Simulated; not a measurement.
Reactions of `Cl[CH2][AlH][SeH]`.

Computed with an electronic-structure code on PBE0-D4/def2-TZVP structures; ΔE is electronic, products minus reactants. CCSD(T)/CBS is the MP2 limit (def2-TZVPP, def2-QZVPP) plus CCSD(T) − MP2 in def2-TZVPP, frozen cores. This one scheme is used for every species. DFT in def2-TZVPP. B3LYP here is the variant with VWN-RPA as its local correlation; programs differ in this. Elements past krypton have def2 core potentials. For Ge, I, Se outer-core shells are correlated without core-valence functions, which leaves a few kJ/mol of doubt a bond. Scalar relativity is left out up to krypton. Each species was taken in one conformer, which may not be the lowest. Close contacts that the SMILES don't draw, and that count in the energies: Se···Al 2.75 Å in `[AlH2][BH]C[SeH]`; Se···Al 2.72 Å in `[OH][AlH][CH2][SeH]`.

| reaction | B3LYP-D4 (kcal/mol) | PBE-D4 (kcal/mol) | B2PLYP (kcal/mol) | CCSD(T)/CBS(def2) (kcal/mol) |
| --- | --- | --- | --- | --- |
| `Cl[CH2][AlH][SeH]` + `FCO[SiH3]` → `FCO[SiH2][SeH]` + `[AlH2][CH2]Cl` | 14.6 | 14.4 | 15.2 | 15.2 |
| `Cl[CH2][AlH][SeH]` + `BC=C` → `C=CB[SeH]` + `[AlH2][CH2]Cl` | 10.0 | 8.5 | 10.0 | 10.6 |
| `Cl[CH2][AlH][SeH]` + `[CH3][GeH]([CH3])[Cl]` → `[CH3][Ge]([CH3])([Cl])[SeH]` + `[AlH2][CH2]Cl` | 14.7 | 15.6 | 15.7 | 16.2 |
| `Cl[CH2][AlH][SeH]` + `[AlH3]` → `[AlH2][AlH][SeH]` + `CCl` | -2.6 | -5.4 | -3.1 | -3.0 |
| `Cl[CH2][AlH][SeH]` + `FB[SiH3]` → `FB([SiH3])[SeH]` + `[AlH2][CH2]Cl` | 12.2 | 11.2 | 12.5 | 13.1 |
| `Cl[CH2][AlH][SeH]` + `N[SiH3]` → `N[SiH2][AlH][SeH]` + `CCl` | -0.5 | -3.2 | 0.3 | 0.3 |
| `Cl[CH2][AlH][SeH]` + `C[BH][AlH2]` → `[AlH2][BH]C[SeH]` + `[AlH2][CH2]Cl` | 38.2 | 36.4 | 38.9 | 37.7 |
| `Cl[CH2][AlH][SeH]` + `[CH3][AlH][OH]` → `[OH][AlH][CH2][SeH]` + `[AlH2][CH2]Cl` | 41.1 | 40.5 | 41.5 | 41.4 |
| `Cl[CH2][AlH][SeH]` + `F[CH2][GeH3]` → `F[CH]([GeH3])CCl` + `[AlH2][SeH]` | 5.5 | 5.6 | 5.3 | 5.1 |
| `Cl[CH2][AlH][SeH]` + HI → `ClCI` + `[AlH2][SeH]` | 12.8 | 12.6 | 12.4 | 12.5 |

Largest T1 diagnostic: 0.014, for `FB[SiH3]`.

Wall-clock times of runs on species here (2 to 12 atoms): PBE-D4/def2-TZVPP single point (24 runs), 0.4 to 14 s each on 2 to 4 threads; B3LYP-D4/def2-TZVPP single point (24 runs), 0.4 to 32 s each on 2 to 4 threads; MP2/def2-QZVPP single point (20 runs), 4.8 to 28 s each on 2 to 4 threads, plus one NVIDIA H100 GPU for 2 of the runs; PBE0-D4/def2-TZVP vibrational analysis (17 runs), 3.6 s to 2.3 min each on 2 to 4 threads. They ran on various AMD EPYC, Arm Neoverse and Intel Xeon processors (where recorded). Some hosts and some GPUs were shared, and the program was a development build.
